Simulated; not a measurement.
Species: neutral plutonium. Configuration: [Rn] 5f6 7s2. Method: scalar-relativistic Kohn-Sham, LB94 model potential, spin-polarised, spherical densities, finite nucleus; open shells are filled with parallel spins first (spin-orbit coupling, left out, can overturn this in heavy ions); Fermi nuclear charge, rms radius 5.8948 fm; computed with a radial shooting solver on a logarithmic mesh with Libxc functionals.

Unscreened Slater integrals over Kohn-Sham orbitals (eV). They are taken over the spin-up orbitals.

integral,value
"F0(7s,7s)",6.4928
"F0(7s,5f)",8.1990
"G3(7s,5f)",0.58665
"F0(7s,6p)",7.9953
"G1(7s,6p)",0.81884
"F0(7s,6s)",8.1888
"G0(7s,6s)",0.32523
"F0(5f,5f)",18.218
"F2(5f,5f)",8.8381
"F4(5f,5f)",5.6950
"F6(5f,5f)",4.1536
"F0(5f,6p)",15.315
"F2(5f,6p)",6.9554
"G2(5f,6p)",4.9601
"G4(5f,6p)",3.5826
"F0(5f,6s)",17.617
"G3(5f,6s)",5.7650
"F0(6p,6p)",13.932
"F2(6p,6p)",7.5878
"F0(6p,6s)",15.302
"G1(6p,6s)",9.4031
"F0(6s,6s)",17.382

Derived for the open shells (J is the average intra-shell exchange parameter used in DFT+U). 5f: F4/F2 = 0.644, F6/F2 = 0.470, J = (286 F2 + 195 F4 + 250 F6)/6435 = 0.7267 eV.

Cost: the run behind this needed 4.7 s of wall time on one thread (processor not recorded).
